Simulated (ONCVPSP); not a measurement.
**Pseudopotential generation for Zr: ONCV, revPBE, scalar-relativistic.**

The input file (ONCVPSP 4.0.1):

```
# ATOM AND REFERENCE CONFIGURATION
# atsym  z   nc   nv     iexc    psfile
  Zr 40.00    6    4  -102130      upf
#
#   n    l    f
    1    0    2.00
    2    0    2.00
    2    1    6.00
    3    0    2.00
    3    1    6.00
    3    2   10.00
    4    0    2.00
    4    1    6.00
    4    2    2.00
    5    0    2.00
#
# PSEUDOPOTENTIAL AND OPTIMIZATION
# lmax
    2
#
#   l,   rc,      ep,       ncon, nbas, qcut
    0    2.40    0.00    4    7    4.90
    1    1.50    0.00    3    6    5.30
    2    3.05    0.00    4    8    4.60
#
# LOCAL POTENTIAL
# lloc, lpopt,  rc(5),   dvloc0
    4    5    1.40    0.00
#
# VANDERBILT-KLEINMAN-BYLANDER PROJECTORs
# l, nproj, debl
    0    3    1.40
    1    1    0.90
    2    2    0.60
#
# MODEL CORE CHARGE
# icmod, fcfact, rcfact
    3    2.00    1.55
#
# LOG DERIVATIVE ANALYSIS
# epsh1, epsh2, depsh
   -4.00    5.00    0.02
#
# OUTPUT GRID
# rlmax, drl
    6.00    0.01
#
# TEST CONFIGURATIONS
# ncnf
    4
# nvcnf
#   n    l    f
    4
    4    0    2.00
    4    1    6.00
    4    2    2.00
    5    0    1.00
#
    4
    4    0    2.00
    4    1    6.00
    4    2    2.00
    5    0    0.00
#
    4
    4    0    2.00
    4    1    6.00
    4    2    1.00
    5    0    0.00
#
    4
    4    0    2.00
    4    1    6.00
    4    2    0.00
    5    0    0.00
#
```

Command:

```bash
oncvpsp.x < Zr.dat > Zr.out
```

Output (shortened: citation, most of the input echo, consistency checks and plot data are left out):

```
ONCVPSP  (Optimized Norm-Conservinng Vanderbilt PSeudopotential)
scalar-relativistic version 4.0.1

#   n    l    f        energy (Ha)
    1    0    2.00    -6.5509545E+02
    2    0    2.00    -9.0770434E+01
    2    1    6.00    -8.0933763E+01
    3    0    2.00    -1.4878377E+01
    3    1    6.00    -1.1673962E+01
    3    2   10.00    -6.4189854E+00
    4    0    2.00    -2.0026255E+00
    4    1    6.00    -1.1927023E+00
    4    2    2.00    -1.3103571E-01
    5    0    2.00    -1.6148423E-01

Reference configufation results
  iterations    22
  all-electron total energy (Ha)   -3.59872160D+03

Begin loop to  construct optimized pseudo wave functions
and semi-local pseudopoentials for all angular momenta

   Wellstate for l =  0  n =  6
     eigenvalue =   1.2385
     asymptotic potential =   1.7385
     half-point radius =  3.8145

Calculating optimized projector #   1

 for l=   0

    Fraction of norm inside rc  0.988270
    Optimizing pswf for qcut=   4.89 a_B^-1,  ecut=  11.97 Ha
    Residual kinetic energy error=  1.17D-06 Ha

    Energy error per electron        Cutoff
         Ha          eV             Ha
         0.01000     0.27211        3.64
         0.00100     0.02721        4.92
         0.00010     0.00272        6.10
         0.00001     0.00027       10.20

Calculating optimized projector #   2

 for l=   0

    Fraction of norm inside rc  0.134662
    Optimizing pswf for qcut=   4.89 a_B^-1,  ecut=  11.97 Ha
    Residual kinetic energy error=  1.39D-05 Ha

    Energy error per electron        Cutoff
         Ha          eV             Ha
         0.01000     0.27211        2.92
         0.00100     0.02721        4.39
         0.00010     0.00272        9.66
         0.00001     0.00027       12.85

Calculating optimized projector #   3

 for l=   0

    Fraction of norm inside rc  0.269478
    Optimizing pswf for qcut=   4.89 a_B^-1,  ecut=  11.97 Ha
    Residual kinetic energy error=  2.96D-04 Ha

    Energy error per electron        Cutoff
         Ha          eV             Ha
         0.01000     0.27211        4.32
         0.00100     0.02721        9.91
         0.00010     0.00272       15.87
         0.00001     0.00027       30.84

Calculating optimized projector #   1

 for l=   1

    Fraction of norm inside rc  0.657162
    Optimizing pswf for qcut=   5.30 a_B^-1,  ecut=  14.06 Ha
    Residual kinetic energy error=  9.27D-04 Ha

    Energy error per electron        Cutoff
         Ha          eV             Ha
         0.01000     0.27211        7.10
         0.00100     0.02721       13.36
         0.00010     0.00272       49.91
         0.00001     0.00027      100.19

   Wellstate for l =  2  n =  6
     eigenvalue =   0.4690
     asymptotic potential =   0.9690
     half-point radius =  9.0477

Calculating optimized projector #   1

 for l=   2

    Fraction of norm inside rc  0.792201
    Optimizing pswf for qcut=   4.61 a_B^-1,  ecut=  10.61 Ha
    Residual kinetic energy error=  1.19D-05 Ha

    Energy error per electron        Cutoff
         Ha          eV             Ha
         0.01000     0.27211        6.55
         0.00100     0.02721        8.19
         0.00010     0.00272        9.41
         0.00001     0.00027       12.00

Calculating optimized projector #   2

 for l=   2

    Fraction of norm inside rc  0.111710
    Optimizing pswf for qcut=   4.61 a_B^-1,  ecut=  10.61 Ha
    Residual kinetic energy error=  2.92D-05 Ha

    Energy error per electron        Cutoff
         Ha          eV             Ha
         0.01000     0.27211        6.32
         0.00100     0.02721        8.28
         0.00010     0.00272        9.81
         0.00001     0.00027       13.68

Construct Vanderbilt / Kleinmman-Bylander projectors

B matrix Hermiticity error, ll=   0
   1   2    1.3325E-04
   1   3   -3.4922E-04
   2   3    6.2847E-05

  Orthonormal projector coefficients  7.5765E+00  2.1960E+00  3.5743E-01

B matrix Hermiticity error, ll=   2
   1   2   -2.3940E-05

  Orthonormal projector coefficients  7.6512E+00 -6.0190E-01

Model core correction analysis
  based on d2Exc/dn_idn_j

d2excae - all-electron derivatives

   -3.502215D-02   -3.079844D-02   -1.385772D-02   -1.856562D-03
   -3.079872D-02   -2.929880D-02   -1.640243D-02   -2.432687D-03
   -1.385781D-02   -1.640243D-02   -1.960764D-02   -1.309487D-02
   -1.856302D-03   -2.432091D-03   -1.309099D-02   -2.701136D-02

d2excps - pseudofunction derivatives with no core correction

   -4.746408D-02   -3.262336D-02   -1.141639D-02   -3.186959D-03
   -3.262370D-02   -3.133101D-02   -1.588179D-02   -2.617431D-03
   -1.141610D-02   -1.588141D-02   -2.159187D-02   -1.309755D-02
   -3.187979D-03   -2.616872D-03   -1.309378D-02   -2.708420D-02

rms 2nd derivative error    3.405978E-03

rmatch, rhocmatch    0.8344    7.7533

Teter function model core charge with specified parameters

d2excps - pseudofunction derivatives with core correction

   -3.409742D-02   -2.711345D-02   -1.081773D-02   -2.116482D-03
   -2.711332D-02   -2.821699D-02   -1.561979D-02   -2.222266D-03
   -1.081734D-02   -1.561948D-02   -2.169304D-02   -1.304893D-02
   -2.116239D-03   -2.221666D-03   -1.304516D-02   -2.699404D-02

rms 2nd derivative error    1.828171E-03

Pseudoatom total energy  -47.365490

Diagnostic tests using Vanderbilt-Kleinman-Bylander pseudopotentials
  1 or more projectors used as specified by nproj input data

   l    rcore       rmatch      e in        delta e   norm test  slope test

   0   2.4054858   2.4785216  -2.0026255   0.0000008   1.0001298   1.0001142
   0   2.4054858   2.4785216  -0.1614842   0.0000004   1.0000166   1.0000131
   0   2.4054858   2.4785216   1.2385158   0.0000050   1.0001494   1.0001494

   1   1.5085521   1.5543550  -1.1927023   0.0000573   0.9999983   1.0001015

   2   3.0557796   3.1485597  -0.1310357  -0.0000003   1.0000372   1.0000393
   2   3.0557796   3.1485597   0.4689643   0.0000027   1.0000757   1.0000757

 Testing for bound ghosts
   n   l    E NL Schr. Eq   E Basis Diag.   E Cutoff

   1   0       -2.002625       -2.002625     45.92
   2   0       -0.161484       -0.150710     45.92

   2   1       -1.192645       -1.192217     43.42

   3   2       -0.131036       -0.130795     36.93

 Testing for highly-localized positive-energy ghosts
       l    <radius>/rc     E Basis Diag.   E Cutoff

       0        0.793386        6.801329     45.92  WARNING - GHOST(+)

       2        0.261481       12.742206     36.93  WARNING - GHOST(+)

Test configuration 0

   n   l     f        eae           eps        diff
   1   0  2.0000 -655.09545245
   2   0  2.0000  -90.77043398
   2   1  6.0000  -80.93376273
   3   0  2.0000  -14.87837680
   3   1  6.0000  -11.67396226
   3   2 10.0000   -6.41898535
   4   0  2.0000   -2.00262551   -2.00262472    7.89D-07
   4   1  6.0000   -1.19270235   -1.19264508    5.73D-05
   4   2  2.0000   -0.13103571   -0.13103605   -3.45D-07
   5   0  2.0000   -0.16148423   -0.16148378    4.46D-07

    Total energies and differences
      AE_ref= -3.59872160D+03  AE_tst= -3.59872160D+03  dif=  0.00D+00
      PS_ref= -4.73654899D+01  PS_tst= -4.73654899D+01  dif=  5.68D-14
      PSP excitation error= -5.68D-14

Test configuration 1

   n   l     f        eae           eps        diff
   1   0  2.0000 -655.34213924
   2   0  2.0000  -91.01467253
   2   1  6.0000  -81.17816800
   3   0  2.0000  -15.12281225
   3   1  6.0000  -11.91836954
   3   2 10.0000   -6.66321363
   4   0  2.0000   -2.24688824   -2.24939183   -2.50D-03
   4   1  6.0000   -1.43731334   -1.43837854   -1.07D-03
   4   2  2.0000   -0.36468549   -0.36507691   -3.91D-04
   5   0  1.0000   -0.36155224   -0.36169206   -1.40D-04

    Total energies and differences
      AE_ref= -3.59872160D+03  AE_tst= -3.59846193D+03  dif=  2.60D-01
      PS_ref= -4.73654899D+01  PS_tst= -4.71057472D+01  dif=  2.60D-01
      PSP excitation error= -7.41D-05

Test configuration 2

   n   l     f        eae           eps        diff
   1   0  2.0000 -655.63402749
   2   0  2.0000  -91.30346010
   2   1  6.0000  -81.46716020
   3   0  2.0000  -15.41144996
   3   1  6.0000  -12.20695837
   3   2 10.0000   -6.95159334
   4   0  2.0000   -2.53309859   -2.53944750   -6.35D-03
   4   1  6.0000   -1.72251823   -1.72545592   -2.94D-03
   4   2  2.0000   -0.63266816   -0.63366965   -1.00D-03

    Total energies and differences
      AE_ref= -3.59872160D+03  AE_tst= -3.59799161D+03  dif=  7.30D-01
      PS_ref= -4.73654899D+01  PS_tst= -4.66348423D+01  dif=  7.31D-01
      PSP excitation error= -6.62D-04

Test configuration 3

   n   l     f        eae           eps        diff
   1   0  2.0000 -656.11737606
   2   0  2.0000  -91.79456525
   2   1  6.0000  -81.95775270
   3   0  2.0000  -15.89686715
   3   1  6.0000  -12.69233242
   3   2 10.0000   -7.43774528
   4   0  2.0000   -2.99562150   -2.99200275    3.62D-03
   4   1  6.0000   -2.17339394   -2.16852672    4.87D-03
   4   2  1.0000   -1.03402298   -1.02633432    7.69D-03

    Total energies and differences
      AE_ref= -3.59872160D+03  AE_tst= -3.59716286D+03  dif=  1.56D+00
      PS_ref= -4.73654899D+01  PS_tst= -4.58086777D+01  dif=  1.56D+00
      PSP excitation error=  1.93D-03

Test configuration 4

psatom: WARNING lschvkbb convergence error n,l,iter=   3   2   4
ea(ii),et,emin,emax -1.440139E-01 -1.584152E-01 -1.584152E-01 -1.584152E-01
run_config: WARNING for fully non-local PS atom, stg. 1
 WARNING no output for configuration 5
```

The run took about 3.2 s on one core of a shared server CPU.
